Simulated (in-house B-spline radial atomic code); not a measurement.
Spin-orbit splittings of orbital energies (j = l + 1/2 less j = l - 1/2) and ratios of mean radii (lower j over upper j) along the 88-electron series, configuration [Rn] 5f2. Computed with a radial B-spline atomic code at the basis-set limit: Dirac-Hartree-Fock, average of the configuration, finite nuclei.

```json
{"ion": "Pa3+", "Z": "91", "splitting of 5p (eV)": "51.239", "radius ratio of 5p": "0.90524", "splitting of 4f (eV)": "10.462", "radius ratio of 4f": "0.98535", "splitting of 5f (eV)": "0.6208", "radius ratio of 5f": "0.97874"}
{"ion": "U4+", "Z": "92", "splitting of 5p (eV)": "55.515", "radius ratio of 5p": "0.90381", "splitting of 4f (eV)": "11.213", "radius ratio of 4f": "0.98514", "splitting of 5f (eV)": "0.83597", "radius ratio of 5f": "0.98197"}
{"ion": "Np5+", "Z": "93", "splitting of 5p (eV)": "60.096", "radius ratio of 5p": "0.90235", "splitting of 4f (eV)": "12.003", "radius ratio of 4f": "0.98492", "splitting of 5f (eV)": "1.0577", "radius ratio of 5f": "0.98359"}
```

Time and hardware: 3 timed runs behind this needed 1.2 to 2.2 s of wall time each, on one thread (processor not recorded).
